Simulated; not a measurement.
Shift of the 1s eigenvalue on ionisation to the NIST ground configuration of the next ion, ion minus parent (eV) across the periodic table, neutral atoms in their NIST ground configurations, period by period with the f blocks last; some elements are not shown. Method: scalar-relativistic Kohn-Sham, BLYP, spin-unpolarised, spherical densities, finite nucleus; Fermi nuclear charge, rms radius of each element as measured or else 0.836 A^(1/3) + 0.57 fm; computed with a radial shooting solver on a logarithmic mesh with Libxc functionals.

Li -8.65  Be -11.59  B -13.10  C -15.06  N -16.99  O -18.89  F -20.76  Ne -22.60
Mg -9.27  Al -8.50  Si -9.69  P -10.85  S -11.98  Cl -13.09  Ar -14.18
K -6.28  Ca -7.09  Sc -7.19  Ti -7.46  V -3.31  Cr -7.17  Mn -8.37  Fe -8.66  Co -3.50  Ni -3.55  Cu -8.74  Zn -9.78  Ga -8.37  Ge -9.12  As -9.88  Se -10.63  Br -11.36  Kr -12.07
Rb -5.88  Sr -6.49  Zr -6.81  Nb -6.53  Mo -6.86  Tc -7.65  Ru -7.46  Rh -7.74  Pd -11.30  Ag -8.26  Cd -8.89  In -7.54  Sn -8.07  Sb -8.61  Te -9.15  I -9.67  Xe -10.19
Cs -5.33  Ba -5.80  Lu -8.82  Hf -9.28  Ta -7.31  W -7.58  Re -7.86  Os -8.12  Ir -8.38  Pt -8.28  Au -8.55  Hg -9.12  Tl -7.34  Pb -7.75  Bi -8.20  Po -8.64  At -9.07  Rn -9.49
Fr -5.37  Ra -5.78  Lr -5.43  Rf -8.39  Db -8.80  Sg -9.20  Bh -9.60  Hs -9.98
La -3.95  Ce -4.04  Pr -5.86  Nd -5.98  Pm -6.08  Sm -6.18  Eu -6.26  Gd -6.43  Tb -6.43  Dy -6.51  Ho -6.59  Er -6.66  Tm -6.74  Yb -6.81
Ac -7.14  Th -7.53  Pa -7.25  U -7.38  Np -6.22  Pu -6.18  Am -6.32  Cm -7.76  Bk -6.56  Cf -6.67  Es -6.77  Fm -6.88  Md -6.97  No -7.07

Cost: 208 timed runs behind this took 0.06 to 0.44 s of wall time each (median 0.17 s), on one thread (processor not recorded).
